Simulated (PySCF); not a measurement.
Isomers of C3H3FN2S, one GFN2-xTB conformer each. Single-point energies are computed at PBE0/pcSseg-1 (PySCF, gas phase, no added dispersion term), electronic only.

Problem. Rank them by PBE0/pcSseg-1 energy, lowest first (kJ/mol).
A. `[N:1]#[C:2][C@@H:3]([F:4])[C:5]([NH2:6])=[S:7]` with C2–C3–C5–N6 -95°, C3–C5–N6–H -5° and 180°
B. `Cc1nsc(F)n1`
C. `Nc1csnc1F`
D. `[F:1][CH2:2][c:3]1[n:4][cH:5][s:6][n:7]1` with F1–C2–C3–N4 86°
E. `[F:1][CH2:2][c:3]1[n:4][cH:5][n:6][s:7]1` with F1–C2–C3–N4 180°

Solution. B (0.0), E (19.0), C (23.1), D (28.3), A (51.4).

As drawn, the lowest has an aromatic ring, which the highest lacks; the highest has a C≡N group, an N–H bond and a C=S bond, which the lowest lacks. Neighbours about 10 kJ/mol apart or less (FCc1ncns1 and Nc1csnc1F; Nc1csnc1F and FCc1ncsn1) can change places with a better method, another conformer or zero-point energy. GFN2-xTB itself gives, in the same order: 0.0, 26.2, 50.8, 28.3, 176.7. Both levels put the same isomer lowest; measured from each level's own lowest isomer, the values differ by up to 125.3 kJ/mol (N#C[C@@H](F)C(N)=S: 176.7 against 51.4).

Problem. Which frontier levels, dipoles and rotational constants go with these structures?

Solution. 
```json
{"SMILES": "Cc1nsc(F)n1", "HOMO (eV, PBE0/pcSseg-1)": "-7.90", "LUMO (eV)": "-1.15", "dipole (D)": "0.31", "A, B, C (MHz)": "4291, 2016, 1383"}
{"SMILES": "FCc1ncns1", "HOMO (eV, PBE0/pcSseg-1)": "-8.13", "LUMO (eV)": "-1.47", "dipole (D)": "1.57", "A, B, C (MHz)": "5137, 1854, 1374"}
{"SMILES": "Nc1csnc1F", "HOMO (eV, PBE0/pcSseg-1)": "-6.43", "LUMO (eV)": "-0.77", "dipole (D)": "4.05", "A, B, C (MHz)": "3829, 2212, 1403"}
{"SMILES": "FCc1ncsn1", "HOMO (eV, PBE0/pcSseg-1)": "-8.39", "LUMO (eV)": "-1.67", "dipole (D)": "2.76", "A, B, C (MHz)": "6113, 1487, 1294"}
{"SMILES": "N#C[C@@H](F)C(N)=S", "HOMO (eV, PBE0/pcSseg-1)": "-7.00", "LUMO (eV)": "-1.90", "dipole (D)": "4.04", "A, B, C (MHz)": "2997, 1723, 1321"}
```

Run times: 5 timed runs behind this (PBE0/pcSseg-1 NMR shielding; inputs of 10 atoms) took 10 to 24 s of wall time each (median 14 s), on one thread of various Arm Neoverse and Intel Xeon processors (where recorded). Some hosts were shared with other jobs.
